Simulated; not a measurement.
## A basis-limit estimate, worked out

An elementary step of C$_{2}$H$_{10}$AlClHfO$_{4}$, closed shell (C₂H₁₀AlClHfO₄ ([CH3][Al]1([CH3])[OH][Hf]([OH])([OH])([OH])[Cl]1) → CH₆AlClHfO₄ ([CH3][Al]([Cl])[O][Hf]([OH])([OH])[OH]) + CH₄; Al–C, Cl–Hf, H–O broken or loosened, Al–O, C–H formed or tightened). “Start” and “end” are the PBE0-D4/def2-TZVP structures reached by relaxing down either side of its saddle point, with the molecules still in contact.

Program: an electronic-structure code. Basis: def2-TZVPP and def2-QZVPP. Cores are frozen in the correlated methods. Core potentials replace the inner electrons of the atoms past krypton.

Energies in eV:

| quantity | end | start |
| --- | --- | --- |
| Hartree–Fock, triple zeta (X = 3) | -30763.69466 | -30763.25922 |
| Hartree–Fock, quadruple zeta (X = 4) | -30764.76362 | -30764.31136 |
| MP2 correlation, X = 3 | -52.35392 | -52.59145 |
| MP2 correlation, X = 4 | -57.17216 | -57.39621 |
| CCSD(T) correlation, X = 3 | -55.65465 | -55.91551 |

**Question.** Work out the step energy at the basis limit: extrapolate Hartree–Fock as E(X) = E∞ + A exp(−7.88 √X) and the MP2 correlation as E(X) = E∞ + B X^−2.97 (the exponents that Neese and Valeev fitted for def2-TZVPP and QZVPP), then add CCSD(T) − MP2 in triple zeta.

**Answer.** Each step is linear, so take the differences first (end − start): Hartree–Fock -0.43544 (X = 3) and -0.45226 (X = 4); MP2 correlation 0.23753 and 0.22405; CCSD(T) correlation 0.26086.
Two points give E∞ = E(4) + w [E(4) − E(3)], with w = 1/(exp(7.88 (2 − √3)) − 1) = 0.1377 for Hartree–Fock and w = 1/((4/3)^2.97 − 1) = 0.7407 for the correlation.
Hartree–Fock: -0.45226 + 0.1377 × (-0.01682) = -0.4546 eV.
MP2 correlation: 0.22405 + 0.7407 × (-0.01348) = 0.2141 eV.
CCSD(T) − MP2: 0.26086 − 0.23753 = 0.0233 eV.
Sum: -0.4546 + 0.2141 + 0.0233 = -0.2172 eV, or -5.01 kcal/mol. Plain CCSD(T) in triple zeta gives -0.1746 eV, so the larger basis shifts the result by -0.0426 eV.

The T1 diagnostic stays at or below 0.015.

The step is the kind of ligand exchange by which a precursor binds to a hydroxyl group, or is hydrolysed, in atomic layer deposition of oxides. Here a small cluster stands in for the surface site.

Labels in which every atom is bracketed show which atoms are joined, not bond orders.

For scale, one of the runs: CCSD(T)/def2-TZVPP, 466 basis functions, launched by `dft run in.yaml --threads 4 --pin off --events-out ev --progress --plain --max-ram 63488MiB --backend cuda --devices 0, --max-vram 37GiB`. Time: 51 s of wall clock on 4 CPU threads of an AMD EPYC 7R13 and a share of one NVIDIA H100; the host was shared. Peak host memory: 1.2 GiB.
